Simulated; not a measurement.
The neptunium ion Np27+, 66 electrons, occupied as [Kr] 4d10 4f14 5s2 5p4 (the NIST ground configuration).

All-electron calculation, scalar-relativistic Kohn-Sham, SCAN, spin-polarised, spherical densities, finite nucleus; open shells are filled with parallel spins first (spin-orbit coupling, left out, can overturn this in heavy ions); meta-GGA in the generalised Kohn-Sham scheme; Fermi nuclear charge, rms radius 5.7436 fm. Program: a radial shooting solver on a logarithmic mesh with Libxc functionals.

Energy parts (eV):
total: -774269.38
kinetic: 914907.29
electron-nucleus: -1915334.52
Hartree: 238526.54
exchange-correlation: -12368.69

Orbitals (lengths in bohr, moments of r in powers of bohr):
orbital  occ.  eigenvalue (eV)       <r^4>
1s up       1        -119881.6   1.851e-07
1s down     1        -119880.9   1.851e-07
2s up       1        -23133.26  0.00002516
2s down     1        -23132.81  0.00002516
2p up       3        -19279.09  0.00002315
2p down     3        -19278.44  0.00002314
3s up       1        -6402.617   0.0008822
3s down     1        -6402.073   0.0008821
3p up       3        -5330.285    0.001060
3p down     3        -5329.677    0.001060
3d up       5        -4412.828   0.0008199
3d down     5        -4412.150   0.0008198
4s up       1        -2156.408     0.01731
4s down     1        -2155.697     0.01732
4p up       3        -1802.184     0.02377
4p down     3        -1801.626     0.02375
4d up       5        -1449.883     0.02900
4d down     5        -1449.058     0.02890
4f up       7        -1081.475     0.02999
4f down     7        -1080.330     0.02977
5s up       1        -963.0586      0.2390
5s down     1        -957.8945      0.2370
5p up       3        -838.5440      0.3340
5p down     1        -832.8429      0.3333

The highest occupied level is 5p down at -832.84 eV. The spin density at the nucleus is -22.04 e/bohr^3 (1s -13.91, 2s 6.73, 3s 28.14, 4s 55.21, 5s -98.21).

Timing: the run behind this took 0.26 s (wall time) on one thread (processor not recorded).
